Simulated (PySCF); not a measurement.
PySCF input (PW6B95/def2-TZVPD):

```python
from pyscf import gto, scf, dft

mol = gto.M(
    atom='''
    Te   -0.00000000   -0.00000000   -0.03158065
    H     0.00000000    0.00000000    1.64219355
    ''',
    basis='def2-tzvpd',
    ecp='def2-tzvp',
    charge=-1,
    spin=0,
    verbose=4,
)

mf = dft.RKS(mol, xc='pw6b95').density_fit(auxbasis='def2-universal-jkfit')
mf.grids.level = 3
mf.conv_tol = 1e-9
mf.max_cycle = 100
mf.max_memory = 1500
mf.kernel()
if not mf.converged:
    mf = mf.newton()
    mf.kernel(mf.make_rdm1())
mf.analyze()
```

Output:

```
ECP def2-tzvp not found for  H
PySCF version 2.14.0

[INPUT] verbose = 4
[INPUT] num. atoms = 2
[INPUT] num. electrons = 26
[INPUT] charge = -1
[INPUT] spin (= nelec alpha-beta = 2S) = 0
[INPUT] symmetry False subgroup None
[INPUT] Mole.unit = angstrom
[INPUT] Symbol           X                Y                Z      unit          X                Y                Z       unit  Magmom
[INPUT]  1 Te     0.000000000000   0.000000000000  -0.031580650000 AA    0.000000000000   0.000000000000  -0.059678779336 Bohr   0.0
[INPUT]  2 H      0.000000000000   0.000000000000   1.642193550000 AA    0.000000000000   0.000000000000   3.103296053027 Bohr   0.0

nuclear repulsion = 7.58779353994105
number of shells = 24
number of NR pGTOs = 112
number of NR cGTOs = 68
basis = def2-tzvpd
ecp = def2-tzvp

******** <class 'pyscf.df.df_jk.DFRKS'> ********
method = DFRKS
initial guess = minao
damping factor = 0
level_shift factor = 0
DIIS = <class 'pyscf.scf.diis.CDIIS'>
diis_start_cycle = 1
diis_space = 8
diis_damp = 0
SCF conv_tol = 1e-09
SCF conv_tol_grad = None
SCF max_cycles = 100
direct_scf = False
XC library pyscf.dft.libxc version 7.1.2
    S. Lehtola, C. Steigemann, M. J. T. Oliveira, and M. A. L. Marques,  SoftwareX 7, 1–5 (2018)
XC functionals = pw6b95
    Y. Zhao and D. G. Truhlar,  J. Phys. Chem. A 109, 5656 (2005)
radial grids:
    Treutler-Ahlrichs [JCP 102, 346 (1995); DOI:10.1063/1.469408] (M4) radial grids

becke partition: Becke, JCP 88, 2547 (1988); DOI:10.1063/1.454033
pruning grids: <function nwchem_prune>
grids dens level: 3
symmetrized grids: False
atomic radii adjust function: <function treutler_atomic_radii_adjust>
small_rho_cutoff = 0
Set gradient conv threshold to 3.16228e-05
Initial guess from minao.
tot grids = 31768
******** <class 'pyscf.df.df.DF'> ********
auxbasis = def2-universal-jkfit
init E= -226.981705612153
  HOMO = -0.918323765817601  LUMO = -0.538378848960342  gap/eV = 10.33883
cycle= 1 E= -267.040928708533  delta_E= -40.1  |g|= 3.11  |ddm|= 28.1

WARN: HOMO 0.18252597829615 == LUMO 0.182525978298084

cycle= 2 E= -265.414164925383  delta_E= 1.63  |g|= 3.79  |ddm|= 11.1
  HOMO = -0.182409883916704  LUMO = 0.0344827134882726  gap/eV = 5.90195
cycle= 3 E= -268.770589539084  delta_E= -3.36  |g|= 0.355  |ddm|= 8.26
  HOMO = 0.058896666720093  LUMO = 0.147233025004312  gap/eV = 2.40375
cycle= 4 E= -268.797696322083  delta_E= -0.0271  |g|= 0.326  |ddm|= 1.37
  HOMO = -0.00131425494852053  LUMO = 0.136476233799233  gap/eV = 3.74947
cycle= 5 E= -268.841265693654  delta_E= -0.0436  |g|= 0.0533  |ddm|= 0.53
  HOMO = -0.0104024406587102  LUMO = 0.132736426106272  gap/eV = 3.89501
cycle= 6 E= -268.8419653563  delta_E= -0.0007  |g|= 0.0147  |ddm|= 0.0748
  HOMO = -0.0114430582456016  LUMO = 0.1302779841706  gap/eV = 3.85643
cycle= 7 E= -268.842001982904  delta_E= -3.66e-05  |g|= 0.00162  |ddm|= 0.0123
  HOMO = -0.0114990429743767  LUMO = 0.130245193862775  gap/eV = 3.85706
cycle= 8 E= -268.842003084509  delta_E= -1.1e-06  |g|= 0.000345  |ddm|= 0.00237
  HOMO = -0.0115059834751929  LUMO = 0.1302679567386  gap/eV = 3.85787
cycle= 9 E= -268.842003124126  delta_E= -3.96e-08  |g|= 3.01e-05  |ddm|= 0.000458
  HOMO = -0.011500624405223  LUMO = 0.130269710216379  gap/eV = 3.85777
cycle= 10 E= -268.842003124514  delta_E= -3.88e-10  |g|= 4.19e-06  |ddm|= 5.4e-05
  HOMO = -0.0114985123899728  LUMO = 0.130270226777585  gap/eV = 3.85772
Extra cycle  E= -268.842003124518  delta_E= -4.21e-12  |g|= 4.78e-06  |ddm|= 1.68e-05
converged SCF energy = -268.842003124518
**** SCF Summaries ****
Total Energy =                        -268.842003124518044
Nuclear Repulsion Energy =               7.587793539941051
One-electron Energy =                 -489.322739768047370
Two-electron Energy =                  212.892943103588237
Two-electron Coulomb Energy =          234.359699799959003
DFT Exchange-Correlation Energy =      -21.466756696370773
HOMO-LUMO gap [eV] =                     3.857723887057099
**** MO energy ****
MO #1   energy= -6.08109058975655  occ= 2
MO #2   energy= -4.20741122439444  occ= 2
MO #3   energy= -4.19878670854696  occ= 2
MO #4   energy= -4.19878659577299  occ= 2
MO #5   energy= -1.38204436349393  occ= 2
MO #6   energy= -1.37808851391535  occ= 2
MO #7   energy= -1.37808841887805  occ= 2
MO #8   energy= -1.37032694702029  occ= 2
MO #9   energy= -1.37032693463645  occ= 2
MO #10  energy= -0.393225543141883 occ= 2
MO #11  energy= -0.13905105185207  occ= 2
MO #12  energy= -0.0114985227466442 occ= 2
MO #13  energy= -0.0114985123899728 occ= 2
MO #14  energy= 0.130270226777585  occ= 0
MO #15  energy= 0.139625027937534  occ= 0
MO #16  energy= 0.139625061527274  occ= 0
MO #17  energy= 0.161922190617489  occ= 0
MO #18  energy= 0.207609918602916  occ= 0
MO #19  energy= 0.247298015616766  occ= 0
MO #20  energy= 0.247298055768643  occ= 0
MO #21  energy= 0.255911407075114  occ= 0
MO #22  energy= 0.255911409841054  occ= 0
MO #23  energy= 0.30662165779146   occ= 0
MO #24  energy= 0.332503495194214  occ= 0
MO #25  energy= 0.400976778133698  occ= 0
MO #26  energy= 0.40097682133755   occ= 0
MO #27  energy= 0.408357874888918  occ= 0
MO #28  energy= 0.408357905594799  occ= 0
MO #29  energy= 0.464036055538575  occ= 0
MO #30  energy= 0.554966062095014  occ= 0
MO #31  energy= 0.555718698401116  occ= 0
MO #32  energy= 0.555718700864597  occ= 0
MO #33  energy= 0.555902594877846  occ= 0
MO #34  energy= 0.555902629205123  occ= 0
MO #35  energy= 0.723951810333866  occ= 0
MO #36  energy= 0.825448706014051  occ= 0
MO #37  energy= 1.0638993346016    occ= 0
MO #38  energy= 1.06389942533713   occ= 0
MO #39  energy= 1.07192709357459   occ= 0
MO #40  energy= 1.07192717143162   occ= 0
MO #41  energy= 1.07526080208298   occ= 0
MO #42  energy= 1.07526080208377   occ= 0
MO #43  energy= 1.18664319433512   occ= 0
MO #44  energy= 1.27305149418408   occ= 0
MO #45  energy= 1.27305158831607   occ= 0
MO #46  energy= 1.39343611021139   occ= 0
MO #47  energy= 1.66456058674365   occ= 0
MO #48  energy= 1.68229501518071   occ= 0
MO #49  energy= 1.68229508732681   occ= 0
MO #50  energy= 1.68858563504252   occ= 0
MO #51  energy= 1.68858587536239   occ= 0
MO #52  energy= 1.93052749234016   occ= 0
MO #53  energy= 1.93052751491524   occ= 0
MO #54  energy= 2.436274841963     occ= 0
MO #55  energy= 2.92384219641623   occ= 0
MO #56  energy= 3.11360663518976   occ= 0
MO #57  energy= 3.11360692117246   occ= 0
MO #58  energy= 3.12132978426013   occ= 0
MO #59  energy= 3.12132978426058   occ= 0
MO #60  energy= 3.17315054938144   occ= 0
MO #61  energy= 3.17315064409475   occ= 0
MO #62  energy= 3.32399213754357   occ= 0
MO #63  energy= 4.25044001156101   occ= 0
MO #64  energy= 39.0105643305063   occ= 0
MO #65  energy= 39.0105643787585   occ= 0
MO #66  energy= 39.0988551843696   occ= 0
MO #67  energy= 41.0799863149418   occ= 0
MO #68  energy= 104.500913844657   occ= 0
 ** Mulliken pop on meta-lowdin orthogonal AOs  **
 ** Mulliken pop  **
pop of  0 Te 4s           1.77862
pop of  0 Te 5s           1.92270
pop of  0 Te 6s           0.03452
pop of  0 Te 7s           0.00084
pop of  0 Te 8s           0.06053
pop of  0 Te 9s           0.01356
pop of  0 Te 10s          0.10498
pop of  0 Te 4px          0.01253
pop of  0 Te 4py          0.30775
pop of  0 Te 4pz          0.30775
pop of  0 Te 5px          1.65049
pop of  0 Te 5py          1.71009
pop of  0 Te 5pz          1.71009
pop of  0 Te 6px          0.15045
pop of  0 Te 6py          1.71911
pop of  0 Te 6pz          1.71911
pop of  0 Te 7px          0.34259
pop of  0 Te 7py          0.01665
pop of  0 Te 7pz          0.01665
pop of  0 Te 8px          0.11046
pop of  0 Te 8py          0.00307
pop of  0 Te 8pz          0.00307
pop of  0 Te 9px          0.10649
pop of  0 Te 9py          0.00999
pop of  0 Te 9pz          0.00999
pop of  0 Te 4dxy         1.36438
pop of  0 Te 4dyz         1.36570
pop of  0 Te 4dz^2        1.36438
pop of  0 Te 4dxz         1.36632
pop of  0 Te 4dx2-y2      1.99538
pop of  0 Te 5dxy         0.27300
pop of  0 Te 5dyz         0.25657
pop of  0 Te 5dz^2        0.27300
pop of  0 Te 5dxz         0.28533
pop of  0 Te 5dx2-y2      0.00193
pop of  0 Te 6dxy         0.18023
pop of  0 Te 6dyz         0.17051
pop of  0 Te 6dz^2        0.18023
pop of  0 Te 6dxz         0.18288
pop of  0 Te 6dx2-y2      0.00264
pop of  0 Te 7dxy         0.18191
pop of  0 Te 7dyz         0.19541
pop of  0 Te 7dz^2        0.18191
pop of  0 Te 7dxz         0.16547
pop of  0 Te 7dx2-y2      0.00005
pop of  0 Te 4f-3         0.00000
pop of  0 Te 4f-2         0.00001
pop of  0 Te 4f-1         0.00005
pop of  0 Te 4f+0         0.00008
pop of  0 Te 4f+1         0.00005
pop of  0 Te 4f+2         0.00001
pop of  0 Te 4f+3         0.00000
pop of  0 Te 5f-3         0.00000
pop of  0 Te 5f-2         0.00000
pop of  0 Te 5f-1         0.00005
pop of  0 Te 5f+0         0.00395
pop of  0 Te 5f+1         0.00005
pop of  0 Te 5f+2         0.00000
pop of  0 Te 5f+3         0.00000
pop of  1 H 1s            1.56739
pop of  1 H 2s            0.04744
pop of  1 H 3s            0.02229
pop of  1 H 2px           0.09863
pop of  1 H 2py           0.09863
pop of  1 H 2pz           0.05642
pop of  1 H 3px           0.13509
pop of  1 H 3py           0.13509
pop of  1 H 3pz           0.02549
 ** Mulliken atomic charges  **
charge of    0Te =      0.18647
charge of    1H =     -1.18647

WARN: System has nonzero charge -1; the dipole moment is origin-dependent.
Location of origin: [0. 0. 0.]

Dipole moment(X, Y, Z, Debye): -0.00000, -0.00000, -0.34096
```

The meta-Löwdin populations and charges printed by `analyze()` are an artefact of the orbital projection here and should not be used: the Te px and py populations differ although the bond lies along z, and four of the filled Te 4d orbitals hold far fewer than two electrons. Ordinary Mulliken charges for this run are Te −0.95 and H −0.05, so the negative charge sits on tellurium. The total energy, orbital energies and dipole do not depend on this analysis.
